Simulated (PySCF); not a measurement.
# What settings do to a single point of Nd(Cp)(COT)

The sound run of Nd(Cp)(COT) (singlet in the valence; each metal's 4f electrons, 3 of them, lie in its core potential, out of spins and levels) uses PySCF 2.14.0, RKS PBE, Nd lcecp-1-SVP with ECP49, C def2-SVP, H def2-SVP; non-relativistic Hamiltonian with scalar-relativistic core potentials where named; density fitting; no spin-orbit coupling, grid (50, 194), threshold 1e-8 Eh and 55 cycles, at the relaxed geometry:

```xyz
27

Nd    0.0006    0.0000    0.0585
C     1.2140    0.0000    2.5433
C     0.3750    1.1547    2.5427
C    -0.9824    0.7137    2.5418
C    -0.9824   -0.7137    2.5418
C     0.3750   -1.1547    2.5427
H     2.3126    0.0000    2.5699
H     0.7144    2.1995    2.5691
H    -1.8712    1.3594    2.5669
H    -1.8712   -1.3594    2.5669
H     0.7144   -2.1995    2.5691
C     1.8633    0.0000   -1.8275
C     1.3177   -1.3176   -1.8274
C     0.0001   -1.8632   -1.8269
C    -1.3175   -1.3176   -1.8262
C    -1.8631    0.0000   -1.8263
C    -1.3175    1.3176   -1.8262
C     0.0001    1.8632   -1.8269
C     1.3177    1.3176   -1.8274
H     2.9629    0.0000   -1.7576
H     2.0952   -2.0951   -1.7573
H     0.0001   -2.9628   -1.7563
H    -2.0950   -2.0951   -1.7555
H    -2.9627    0.0000   -1.7552
H    -2.0950    2.0951   -1.7555
H     0.0001    2.9628   -1.7563
H     2.0952    2.0951   -1.7573
```

There Nd1 has a Mulliken charge of 0.53 e and the dipole about the centre of mass is 1.03 D. Each run below changes one thing and starts from free metal ions and neutral atoms unless it says otherwise; with 55 cycles, smearing, a level shift and second-order steps follow where DIIS fails, and their cycles count. Energy shifts count from the sound run. On f atoms grids over 110 angular points are at least (60, 302).

| change | outcome | cycles | energy shift (eV) | largest force component (eV/Å) | charge on Nd1 (e) | dipole about the centre of mass (D) |
| --- | --- | --- | --- | --- | --- | --- |
| grid (99, 590) | converged | 9 | 0.0050 | 0.02 | 0.53 | 1.03 |
| H24 put 1.1 Å from Nd1, limit 63 cycles | converged | 12 | 15.27 | 35.29 | 0.30 | 3.59 |
| all coordinates × 1.05 | converged | 11 | 2.15 | 1.64 | 0.74 | 1.29 |
| threshold 0.0001 | converged | 7 | 0.0000 | 0.01 | 0.53 | 1.04 |

**Question.** How does the run with this change end: spin (2S) set to 12, limit 85 cycles?

**Answer.** outcome converged, cycles 12, energy shift (eV) 28.07, largest force component (eV/Å) 4.24, charge on Nd1 (e) -0.73, dipole about the centre of mass (D) 0.75.

Unsound on purpose, so not properties of the compound: H24 put 1.1 Å from Nd1, limit 63 cycles; spin (2S) set to 12, limit 85 cycles.

Forces carry noise of the integration grid, about 0.01 to 0.03 eV/Å.

No frequency check is given that shows the relaxed geometry to be a minimum. An lcecp potential fixes the number of 4f electrons, so in runs with it no electron can move into or out of that shell.

Time and hardware: 7 timed runs behind this (inputs of 27 atoms) needed 18 s to 2.4 min of wall time each (median 24 s), on 8 threads of Arm Neoverse V2. The hosts were shared with other jobs, which can slow a run.
